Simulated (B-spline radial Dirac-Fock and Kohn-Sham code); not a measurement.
Level of theory: Dirac-Fock ΔSCF + Breit + QED; a radial atomic solver. Free neutral atoms.

Q: Order these X-ray lines by photon energy, lowest first.
A. Sn Lα1
B. Ta Mα1
C. Rb Lγ3
D. Zr Lβ1
E. U Mζ2
F. Hf Mα1

A: F (1647.7 eV), B (1712.2 eV), C (2057.7 eV), D (2126.1 eV), E (2447.5 eV), A (3444.7 eV).

Values without a named source are computed, but for edge energies of neutral atoms, which are taken from tables.
